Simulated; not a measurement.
Species: GeO, charge 0, singlet. GeO (oxogermanium, SMILES [O]=[Ge]).
B3LYP-D3(BJ)/def2-TZVP minimum from the program:
```
Ge
O 1 1.6325
```
Charge 0, spin multiplicity 1.

Total energies in cc-pV5Z, 10 correlated electrons, 15 frozen orbitals. Open shells are spin-unrestricted; no spin-orbit coupling. Cores are frozen in correlated methods (noble-gas shells, and filled d and f shells in the p block). No relativity. The T1 diagnostic of GeO ([O]=[Ge], singlet) is 0.030 from the CCSD amplitudes and 0.032 from the CCSDT ones.

```
method    program  energy (Eh)  minus CCSDT(Q) (mEh)
--------  -------  -----------  --------------------
HF        unnamed  -2150.29894                390.64
MP2       unnamed  -2150.67907                 10.51
CCSD      unnamed  -2150.66534                 24.25
CCSD(T)   unnamed  -2150.68766                  1.92
CCSDT(Q)  unnamed  -2150.68958                  0.00
```

Rough core times of the program's runs on a shared machine: CCSD(T) 40 s, CCSDT(Q) 30 min.
